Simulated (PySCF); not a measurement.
Fill in the blanks.

Species: C3H10Ge.
Bonds: C1–Ge2, Ge2–C3, Ge2–C4. Hydrogens: H5, H6, H7 on C1; H8 on Ge2; H9, H10, H11 on C3; H12, H13, H14 on C4.

```tsv
property	level	value
rotational constants A, B, C	PBE0-D3(BJ)/def2-SVP	4.752, 4.742, 2.924 GHz
dipole moment	CAM-B3LYP/def2-SVPD	0.48 D
HOMO energy	CAM-B3LYP/def2-SVPD	?
LUMO energy	CAM-B3LYP/def2-SVPD	?
lowest singlet excitation	TDDFT CAM-B3LYP/def2-SVPD	?
lowest triplet excitation (Tamm–Dancoff)	TDA CAM-B3LYP/def2-SVPD	?
static isotropic polarisability	CAM-B3LYP/def2-SVPD	69.6 au
vertical ionisation energy	ΔSCF CAM-B3LYP/def2-SVPD	10.46 eV
electronic spatial extent ⟨r²⟩ about the centre of nuclear charge	CAM-B3LYP/def2-SVPD	539 bohr²
13C chemical shifts (computed TMS as zero) by class	GIAO KT2/pcSseg-2	?
1H chemical shifts (computed TMS as zero) by class	GIAO KT2/pcSseg-2	4.32 (H8), 0.15 (H5/H6/H7/H9/H10/H11/H12/H13/H14) ppm
isotropic shieldings of nuclei other than C and H, by class	GIAO KT2/pcSseg-2	1391 (Ge2) ppm
largest of the computed one-bond spin–spin couplings (means over like bonds)	B3LYP/pcJ-1 (pcSseg-1 on Ge), spin–dipole term left out	?
core binding energies	ΔSCF SCAN, pcX-2 on the ionised atom, pcseg-1 elsewhere, spin-free X2C	C1s 290.0 (C1/C3/C4) eV
```

Gas-phase values; electronic properties from PySCF, density fitting. Isolated species at its PBE0-D3(BJ)/def2-SVP geometry, gas phase. The calculation (core ionisation apart) is non-relativistic and has no spin–orbit coupling, an omission that weighs most on germanium. Atoms bound to Ge lack the heavy atom's spin–orbit term in their shielding, so their NMR values are less reliable. NMR classes are plain means over equivalent atoms (diastereotopic ones count apart unless rotation or inversion swaps them), as if these changed places fast; in this geometry the members of some classes differ.

**Question.** Give the lowest triplet excitation (Tamm–Dancoff).

**Answer.** 7.70 eV.

**Question.** The lowest singlet excitation?

**Answer.** 7.91 eV (157 nm, f = 0.144 summed over 2 states within 0.01 eV).

**Question.** Give the largest of the computed one-bond spin–spin couplings (means over like bonds).

**Answer.** 13C–1H +134.3 (C1–H5 and 8 like it) Hz.

**Question.** Give the HOMO energy.

**Answer.** -9.67 eV.

**Question.** Give the 13C chemical shifts (computed TMS as zero) by class.

**Answer.** -2.2 (C1/C3/C4) ppm.

**Question.** Give the LUMO energy.

**Answer.** 1.16 eV.

The principal polarisabilities are 63.9, 72.5 and 72.5 au; their mean is the isotropic value. The polarisability is 10.32 Å³ as a volume (1 au = 0.148185 Å³), or 1.16 au for each of the 60 electrons. The ΔSCF ionisation energy exceeds −ε(HOMO) by 0.79 eV with CAM-B3LYP. The vertical singlet–triplet gap S1 − T1 is 0.21 eV (TDDFT singlet less Tamm–Dancoff triplet).

Timing: 5 timed runs behind this (inputs of 14 atoms) took 8.1 to 83 s of wall time each (median 41 s), on one thread (processor not recorded). Among them: PBE0-D3(BJ)/def2-SVP geometry optimisation, 26 s; KT2/pcSseg-2 NMR shielding, 62 s; TDDFT CAM-B3LYP/def2-SVPD, 83 s. Each time covers all that its run computed.
